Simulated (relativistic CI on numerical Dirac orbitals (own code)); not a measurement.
**Calculated levels, At30+**

Method of calculation: Dirac-Coulomb-Breit CI, KLI orbitals optimised for each configuration, a model potential for QED, unscaled Slater integrals (own radial code, finite nucleus).

CI space (outside the closed core [Ar] 3d10 4d10): 4s2.4p6.4f9, 4s2.4p6.4f8.5s, 4s2.4p6.4f7.5s2, 4s2.4p5.4f10, 4s.4p6.4f10, 4s2.4p6.4f8.6s, 4p6.4f11. Levels of other configurations are missing.

The lowest level is 4s2.4p6.4f9 6H°_15/2, with 59 % of that term; Hund's rules for 4s2.4p6.4f9 give 6H° with J = 15/2, in agreement.

```
No.  Configuration  Term     J  E (cm⁻¹)   %  Next component (%)  Lifetime (s)
  1    4s2.4p6.4f9   6H°  15/2       0.0  59              30 4I°              
  2    4s2.4p6.4f9   4F°   9/2   27444.9  42              20 6F°              
  3    4s2.4p6.4f9   4G°  11/2   31197.5  36              32 6F°      6.68e+01
  4    4s2.4p6.4f9   6H°  13/2   42657.0  77              17 4I°      3.07e-04
  5    4s2.4p6.4f9   4D°   3/2   51152.6  31              23 2P°              
  6    4s2.4p6.4f9   6F°  11/2   58999.0  41              31 6H°      1.17e-03
  7    4s2.4p6.4f9   6H°   9/2   65221.6  37              26 6F°      4.58e-04
  8    4s2.4p6.4f9   6H°  15/2   65223.2  26              25 2K°      2.30e-04
  9    4s2.4p6.4f9   6F°   7/2   65747.6  53              27 4F°      4.96e-04
 10    4s2.4p6.4f9   6H°   7/2   69235.1  36              31 4G°      1.29e-03
 11    4s2.4p6.4f9   4G°   5/2   70342.7  20              17 6H°      3.00e-02
 12    4s2.4p6.4f9   6F°   5/2   81207.5  45              24 4D°      1.20e-03
 13    4s2.4p6.4f9   4D°   1/2   81338.1  45              43 6F°      6.11e-04
 14    4s2.4p6.4f9   4K°  17/2   84487.6  47              25 4L°      1.26e-03
 15    4s2.4p6.4f9   4M°  21/2   86721.2  71              26 2N°              
 16    4s2.4p6.4f9   4L°  19/2   89609.2  53              25 4M°      5.76e-01
 17    4s2.4p6.4f9   4P°   5/2   99168.4  32              23 6P°      6.09e-04
 18    4s2.4p6.4f9   4I°  13/2   99630.0  25              23 4H°      2.93e-04
 19    4s2.4p6.4f9   6H°  11/2  104251.6  43              23 2H°      1.18e-04
 20    4s2.4p6.4f9   6H°   9/2  104731.7  27              21 6F°      1.98e-04
 21    4s2.4p6.4f9   4G°  11/2  106744.2  36              25 4I°      2.01e-04
 22    4s2.4p6.4f9   6F°   3/2  108306.9  30              29 4P°      3.72e-04
 23    4s2.4p6.4f9   4D°   7/2  109998.0  33              26 6P°      3.20e-04
 24    4s2.4p6.4f9   4F°   9/2  115045.0  37              18 6F°      1.59e-04
 25    4s2.4p6.4f9   2K°  15/2  115606.1  26              25 4K°      1.49e-03
 26    4s2.4p6.4f9   2H°   9/2  119669.5  28              26 4I°      1.04e-03
 27    4s2.4p6.4f9   4G°   7/2  124433.3  36              17 2F°      8.28e-04
 28    4s2.4p6.4f9   4F°   3/2  124631.5  48              26 2D°      3.03e-04
 29    4s2.4p6.4f9   4F°   5/2  127593.2  33              30 4G°      6.17e-04
 30    4s2.4p6.4f9   4I°  15/2  127683.1  32              24 4M°      1.23e-04
 31    4s2.4p6.4f9   4H°  11/2  130424.2  37              25 4G°      6.50e-04
 32    4s2.4p6.4f9   2I°  13/2  132583.1  27              24 2K°      2.04e-04
 33    4s2.4p6.4f9   4D°   5/2  133752.0  27              19 4F°      1.35e-04
 34    4s2.4p6.4f9   2F°   7/2  134578.6  43              27 6F°      1.20e-04
 35    4s2.4p6.4f9   4M°  17/2  135506.6  52              28 4K°      5.00e-04
 36    4s2.4p6.4f9   2D°   3/2  136572.5  29              22 6F°      2.33e-04
 37    4s2.4p6.4f9   4M°  19/2  139597.0  67              20 4L°      2.81e-04
 38    4s2.4p6.4f9   4L°  17/2  141487.8  48              21 2L°      3.52e-04
 39    4s2.4p6.4f9   4H°  13/2  141661.4  30              27 4K°      2.64e-04
 40    4s2.4p6.4f9   4P°   1/2  146521.8  63              27 6F°      1.62e-04
 41    4s2.4p6.4f9   4I°  11/2  146920.1  25              25 4G°      1.57e-04
 42    4s2.4p6.4f9   6P°   5/2  146950.0  32              21 6H°      1.40e-04
 43    4s2.4p6.4f9   6P°   7/2  147245.6  46              18 4F°      2.44e-04
 44    4s2.4p6.4f9   4G°   9/2  151385.5  26              23 2H°      1.77e-04
 45    4s2.4p6.4f9   4L°  13/2  154807.3  37              23 4I°      3.04e-04
```

Energies count from the lowest computed level; ° marks odd parity; lifetimes are radiative, by E1, M1, E2, M2 decay to levels of this space only; some are left blank where a channel outside the calculation adds to the decay or the decay crosses a small, uncertain gap.

The mean weight of the leading LS term, summed over parents, in these 45 levels is 39 %, and that of the leading jj configuration (from the same eigenvectors) 68 %, so jj coupling describes them better and the LS labels are nominal.

At this charge energies of transitions that change n are usually good to better than 1 %, and those within a shell (Δn = 0) to a few per cent. Terms inside the open d or f shell come out 10 to 20 % too wide with unscaled integrals.

LS names give the leading component of a level, which can be under half, so a name can repeat, a term be missing and a line seem to break the LS rules.

Timing: the run behind this took 0.96 s (wall time) on one thread (processor not recorded).
